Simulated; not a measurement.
The numbers below are computed, except where a source is named.
All-electron atom: Pa in [Rn] 5f2 6d1 7s2 (the NIST ground configuration).

Level of theory: scalar-relativistic Kohn-Sham, LDA (Slater exchange, Perdew-Wang correlation), spin-unpolarised, spherical densities, finite nucleus; Fermi nuclear charge, rms radius 5.6995 fm; hard spherical wall at 2.5 bohr (a radial shooting solver on a logarithmic mesh with Libxc functionals).

Energy parts (hartree):
part                       energy
total                 -27163.6405
kinetic                31819.9962
electron-nucleus      -68847.6268
Hartree                10316.3513
exchange-correlation    -452.3611

Orbitals (lengths in bohr, moments of r in powers of bohr; r(max) is where P^2 peaks):
orbital  occ.  eigenvalue (hartree)      <r>   <1/r>    r(max)
1s          2             -4143.299  0.01389   120.1  0.008298
2s          2             -769.8696  0.05831   28.31   0.04917
2p          6             -642.3500  0.05414   23.81   0.04185
3s          2             -192.0667   0.1504   10.45    0.1391
3p          6             -156.5495   0.1543   9.177    0.1415
3d         10             -125.0429   0.1403   8.528    0.1155
4s          2             -47.02534   0.3264   4.555    0.3099
4p          6             -35.41645   0.3511   4.018    0.3307
4d         10             -23.51027   0.3649   3.628    0.3340
4f         14             -10.81108   0.3633   3.280    0.2908
5s          2              -8.93284   0.6863   2.033    0.6478
5p          6              -5.40350   0.7772   1.746    0.7213
5d         10              -1.68200   0.9318   1.416    0.8264
6s          2              -0.14907    1.414  0.9141     1.405
6p          6               0.88369    1.515  0.8509     1.583
5f          2               1.58454    1.275  0.9685     1.163
6d          1               2.32411    1.564  0.8613     1.757
7s          2               4.13019    1.541  0.9586     1.985
6f          0               4.47236    1.440   1.002     1.919
7p          0               5.45691    1.513  0.9851     2.036
7d          0               7.30493    1.472   1.029     2.084

The highest occupied level is 7s at 112.39 eV. The density falls to 0.001 e/bohr^3 at r = 2.46 bohr. The electron density at the nucleus is 6.273e+06 e/bohr^3 (large components only).

The calculation behind this needed 0.24 s (wall time) on one thread (processor not recorded).
